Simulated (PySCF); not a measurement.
Predicted microwave data (PBE0/pcSseg-1 in PySCF (dipole) on a GFN2-xTB geometry, gas phase) for one isomer of C3H11NOSi3:

- Rotational constants: A = 1701, B = 641.2, C = 514.8 MHz
- Dipole components: |μa| = 0.27 D, |μb| = 3.28 D, |μc| = 0.75 D
- Inertial defect: -103.53 u·Å²
- κ: -0.79

**Question.** Which candidate fits, each taken in the one conformer that was computed?
A. `[CH3:1][CH2:2][SiH2:3][Si@@H:4]([C:5]#[N:6])[O:7][SiH3:8]` with C1–C2–Si3–Si4 55°, C2–Si3–Si4–C5 44°
B. `[CH3:1][NH:2][Si@@H:3]1[C:4](=[O:5])[SiH2:6][C@@H:7]1[SiH3:8]` with C1–N2–Si3–C4 170°, N2–Si3–C4–O5 83°, Si3–C4–Si6–C7 -9°, C4–Si6–C7–Si8 137°, N2–Si3–C7–Si6 98°
C. `[CH2:1]=[CH:2][C:3](=[O:4])[SiH2:5][N:6]([SiH3:7])[SiH3:8]` with C1–C2–C3–O4 178°, C2–C3–Si5–N6 -178°, C3–Si5–N6–Si7 174°

**Answer.** A. It is CC[SiH2][Si@@H](C#N)O[SiH3], an asymmetric top, point group C1. The candidates at the same level (rigid rotor, commonest isotopes):

| SMILES | A (MHz) | B (MHz) | C (MHz) | μa (D) | μb (D) | μc (D) | Δ (u·Å²) | point group | rotor |
| --- | --- | --- | --- | --- | --- | --- | --- | --- | --- |
| CC[SiH2][Si@@H](C#N)O[SiH3] | 1701 | 641.2 | 514.8 | 0.27 | 3.28 | 0.75 | -103.53 | C1 | asymmetric top |
| CN[Si@@H]1C(=O)[SiH2][C@@H]1[SiH3] | 1345 | 1064 | 662.6 | 2.25 | 0.50 | 0.25 | -87.80 | C1 | asymmetric top |
| C=CC(=O)[SiH2]N([SiH3])[SiH3] | 2183 | 747.4 | 568.9 | 2.76 | 2.40 | 0.01 | -19.34 | near Cs | asymmetric top |

`C=CC(=O)[SiH2]N([SiH3])[SiH3]` has A 28 % too high; `CN[Si@@H]1C(=O)[SiH2][C@@H]1[SiH3]` has B 66 % too high. No structure here is proved a minimum.

Timing: 3 timed runs behind this (PBE0/pcSseg-1 NMR shielding; inputs of 19 atoms) needed 47 s to 2.2 min of wall time each, on one thread of AMD EPYC or Arm Neoverse V1 (where recorded). Some hosts were shared with other jobs.
